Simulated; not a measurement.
Results of a calculation; reference values are marked as such.
Lv I, configuration [Rn] 5f14 6d10 7s2 7p4 (a chosen configuration; the ground configuration is not known). Level of theory: Dirac Kohn-Sham, BLYP, spin-unpolarised, spherical densities, finite nucleus; open shells fill j = l - 1/2 first; Fermi nuclear charge, rms radius 6.12 fm (estimated from 0.836 A^(1/3) + 0.57 fm) (a radial shooting solver on a logarithmic mesh with Libxc functionals).

Unscreened Slater integrals over Kohn-Sham orbitals (cm^-1). Large and small components are both included.

| integral | value |
|---|---|
| F0(7p3/2,7p3/2) | 57176 |
| F2(7p3/2,7p3/2) | 30206 |
| F0(7p3/2,7p1/2) | 66207 |
| G2(7p3/2,7p1/2) | 27262 |
| F0(7p3/2,7s1/2) | 69096 |
| G1(7p3/2,7s1/2) | 25968 |
| F0(7p3/2,6d5/2) | 71974 |
| F2(7p3/2,6d5/2) | 21621 |
| G1(7p3/2,6d5/2) | 8080.2 |
| G3(7p3/2,6d5/2) | 6661.6 |
| F0(7p1/2,7p1/2) | 83427 |
| F0(7p1/2,7s1/2) | 90314 |
| G1(7p1/2,7s1/2) | 60231 |
| F0(7p1/2,6d5/2) | 98451 |
| G3(7p1/2,6d5/2) | 22405 |
| F0(7s1/2,7s1/2) | 99612 |
| F0(7s1/2,6d5/2) | 111920 |
| G2(7s1/2,6d5/2) | 39404 |
| F0(6d5/2,6d5/2) | 135650 |
| F2(6d5/2,6d5/2) | 72682 |
| F4(6d5/2,6d5/2) | 49137 |

The calculation behind this took 0.18 s of wall time on one thread (processor not recorded).
